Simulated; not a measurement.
# Relative stability

The two ends of one reaction step of CH6ClNSi, singlet (PBE0-D4/def2-TZVP).

A:

```
atom    x (Å)    y (Å)    z (Å)
 Si1  -0.7052   1.1758  -0.1289
  N2   0.3801  -0.0559  -0.5597
  C3   0.5083  -1.3085   0.1583
  H4  -2.0386   0.5769   0.0999
  H5  -0.6863   2.2002  -1.1952
 Cl6  -0.2488   2.1615   1.6388
  H7   1.2129   0.2086  -1.0627
  H8   1.2419  -1.2655   0.9714
  H9  -0.4556  -1.5755   0.5982
 H10   0.7913  -2.1177  -0.5200
```

B:

```xyz
10
angstrom
Si -1.0517 1.4085 0.4541
N -0.0801 -0.0485 -0.5357
C 0.2254 -1.2234 0.2939
H -0.6405 -0.3109 -1.3421
H -0.9374 2.2345 -0.8281
Cl 0.8216 2.0805 1.2988
H 0.7772 0.3727 -0.8848
H 0.8427 -0.8972 1.1298
H -0.7086 -1.6233 0.6876
H 0.7514 -1.9929 -0.2736
```

Basis: def2-TZVPP; cores frozen in the correlated methods. B3LYP uses VWN-RPA correlation.

Problem. Which structure is lower at CCSD(T), and by how much? (Judge from chemistry; the value comes from the calculation.)

Solution. The calculation gives: A, by 30.85 kcal/mol (electronic energy, against the other). By their contacts, A is CH₆ClNSi ([CH3][NH][SiH2][Cl]) and B is CH₆ClNSi ([CH3][NH2][SiH][Cl]).

All methods give the same order:

```
      method  E(B) − E(A) (kcal/mol)
       SPW92                   27.21
      PBE-D4                   27.50
     BLYP-D4                   28.01
   r2SCAN-D4                   32.35
      B97M-V                   30.07
     PBE0-D4                   29.95
    B3LYP-D4                   30.26
  r2SCAN0-D4                   33.01
    BHLYP-D4                   32.98
CAM-B3LYP-D4                   32.23
     wB97X-V                   32.71
     wB97M-V                   29.59
      B2PLYP                   32.19
    PBE-QIDH                   32.90
  RPA on PBE                   29.36
          HF                   36.68
         MP2                   33.50
        CCSD                   31.56
     CCSD(T)                   30.85
```

T1 diagnostic: at most 0.011.

Labels in which every atom is bracketed show which atoms are joined, not bond orders.

For scale, one of the runs: CCSD(T)/def2-TZVPP, 230 basis functions, launched by `dft run in.yaml --threads 4 --pin off --events-out ev --progress --plain --max-ram 9574MiB`. Hardware: 4 CPU threads of an AMD EPYC 9R45, shared host. Wall time 21 s; peak host memory 3.8 GiB.
